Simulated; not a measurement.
Kinetic energies: the exact non-interacting value of the Kohn-Sham orbitals and orbital-free approximations, in hartree. Species: Cm3+ [Rn] 5f7; In+ [Kr] 4d10 5s2; Cl2+ [Ne] 3s2 3p3; Re2+ [Xe] 4f14 5d5; Te+ [Kr] 4d10 5s2 5p3. Calculated with a radial shooting solver on a logarithmic mesh with Libxc functionals: non-relativistic Kohn-Sham, LDA (Slater exchange, Perdew-Wang correlation), spin-polarised, spherical densities, point nucleus. Every spin shell is full or empty, so the densities are truly spherical. Functionals are evaluated on that one density, not self-consistently.

| functional | Cm3+ | In+ | Cl2+ | Re2+ | Te+ |
|---|---|---|---|---|---|
| exact | 28377.8 | 5733.75 | 456.472 | 15773.9 | 6604.75 |
| Thomas-Fermi | 27147 | 5428.7 | 423.68 | 15025 | 6258.9 |
| von Weizsacker | 9442.9 | 2396.1 | 272.66 | 5707.4 | 2707.0 |
| TF + vW/9 | 28196 | 5694.9 | 453.97 | 15659 | 6559.7 |
| TF + vW/5 | 29035 | 5907.9 | 478.21 | 16166 | 6800.3 |
| LC94 | 28389 | 5737.7 | 457.18 | 15771 | 6608.8 |
| APBEK | 28394 | 5740.9 | 457.74 | 15776 | 6612.1 |
| revAPBEK | 28429 | 5751.2 | 459.33 | 15798 | 6623.6 |
| Perdew 92 | 28198 | 5695.4 | 454.03 | 15660 | 6560.3 |
| Thakkar | 28146 | 5701.4 | 456.11 | 15648 | 6565.6 |
| Pearson | 28158 | 5680.9 | 449.60 | 15633 | 6544.5 |
| LKT | 32595 | 6840.8 | 593.25 | 18340 | 7850.9 |
| PG1 | 31660 | 6603.6 | 567.06 | 17774 | 7582.8 |
| DePristo-Kress | 28324 | 5728.6 | 456.76 | 15738 | 6597.7 |
| Ernzerhof | 28250 | 5711.0 | 456.74 | 15693 | 6577.6 |

Cost: 5 timed runs behind this took 0.19 to 0.47 s of wall time each (median 0.33 s), on one thread (processor not recorded).
